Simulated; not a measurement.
Consider the ligand exchange at a Ge–C bond: `C#[C][GeH2][C]#C` + NH₃ → `C#[C][GeH2][NH2]` + `C#C`.

Isolated molecules relaxed with PBE0-D4/def2-TZVP; ΔE leaves out vibrations. CCSD(T)/CBS is the MP2 limit (def2-TZVPP, def2-QZVPP) plus CCSD(T) − MP2 in def2-TZVPP, frozen cores. This one scheme is used for every species. Functionals use def2-TZVPP. B3LYP here is the variant with VWN-RPA as its local correlation; programs differ in this. For Ge outer-core shells are correlated without core-valence functions, which leaves a few kJ/mol of doubt a bond. Scalar relativity is left out up to krypton. Each species was taken in one conformer, which may not be the lowest.

`C#[C][GeH2][C]#C`:

Cartesian coordinates in Å:
```
C -0.905 1.620 -1.899
C -0.818 0.956 -0.897
Ge -0.706 -0.083 0.686
C 0.988 -0.936 0.734
C 2.059 -1.485 0.777
H -0.979 2.207 -2.785
H -0.841 0.838 1.902
H -1.806 -1.147 0.669
H 3.007 -1.970 0.813
```

NH₃:

```xyz
4

N    -0.206    0.063   -0.182
H     0.677    0.475   -0.457
H    -0.412    0.399    0.751
H    -0.059   -0.936   -0.112
```

`C#[C][GeH2][NH2]`:

Cartesian coordinates in Å:
```
C 0.587 1.420 -1.895
C 0.036 0.754 -1.053
Ge -0.798 -0.310 0.302
N 0.399 -1.020 1.498
H 1.070 2.008 -2.641
H -1.514 -1.475 -0.389
H -1.759 0.592 1.083
H 1.068 -1.649 1.075
H 0.911 -0.321 2.020
```

`C#C`:

Cartesian coordinates in Å:
```
C 0.306 0.044 -0.513
C -0.306 -0.044 0.513
H 0.850 0.121 -1.424
H -0.850 -0.121 1.424
```

```json
{"level": "PBE-D4", "ΔE (kJ/mol)": "13.3"}
{"level": "B3LYP-D4", "ΔE (kJ/mol)": "10.9"}
{"level": "B2PLYP", "ΔE (kJ/mol)": "11.8"}
{"level": "BHLYP", "ΔE (kJ/mol)": "9.2"}
{"level": "MP2/def2-SVP", "ΔE (kJ/mol)": "10.0"}
{"level": "CCSD/def2-SVP", "ΔE (kJ/mol)": "8.0"}
{"level": "CCSD(T)/def2-SVP", "ΔE (kJ/mol)": "8.9"}
{"level": "CCSD/CBS(def2)", "ΔE (kJ/mol)": "12.0"}
```

(1) What does CCSD(T)/CBS give? (Estimate.)

(2) What do rigid-rotor, harmonic-oscillator terms from PBE0-D4/def2-TZVP frequencies (298.15 K, 1 bar) make of the CCSD(T)/CBS value? (An estimate is asked.)

Largest T1 diagnostic among the species: 0.013.

Results:

(1) The program gave: +12.9 kJ/mol. The listed levels differ from it by 0.4, -2.0, -1.1, -3.7, -2.9, -4.9, -4.0, -0.9 kJ/mol.

(2) Computed: ΔZPE = -1.3 kJ/mol, ΔH = +10.1 kJ/mol, ΔS = -2 J/(mol·K), ΔG = +10.7 kJ/mol.

Leaving LDA and LC-ωPBE aside and taking each functional with its dispersion term where it has one, the values, not all of them listed here, spread over 5.3 kJ/mol, from CAM-B3LYP-D4 to PBE-QIDH. At CCSD(T), def2-SVP lies −4.0 kJ/mol from the extrapolated value and def2-TZVPP +1.7 kJ/mol. In def2-TZVPP, CCSD(T) changes the Hartree–Fock value by +6.5 kJ/mol (the triples alone add +0.9 kJ/mol) and MP2 changes it by +8.8 kJ/mol.

CCSD(T)/CBS has its own doubt, a few kJ/mol and more with outer-core shells, so smaller differences from it don't rank the levels.

Wall times of runs on species here (4 to 9 atoms): PBE0-D4/def2-TZVPP single point (4 runs), 0.4 to 3 s each; CAM-B3LYP-D4/def2-TZVPP single point (4 runs), 0.4 to 3.5 s each; B3LYP-D4/def2-TZVPP single point (4 runs), 0.45 to 4.5 s each; PBE0-D4/def2-TZVP relaxation (4 runs), 2.4 to 27 s each; MP2/def2-QZVPP single point (2 runs), 18 to 22 s each; PBE0-D4/def2-TZVP vibrational analysis (4 runs), 6 s to 2.3 min each. They ran on 2 to 4 threads of various AMD EPYC and Arm Neoverse processors (where recorded). Some hosts were shared, so the times are rough. The program was a development build.
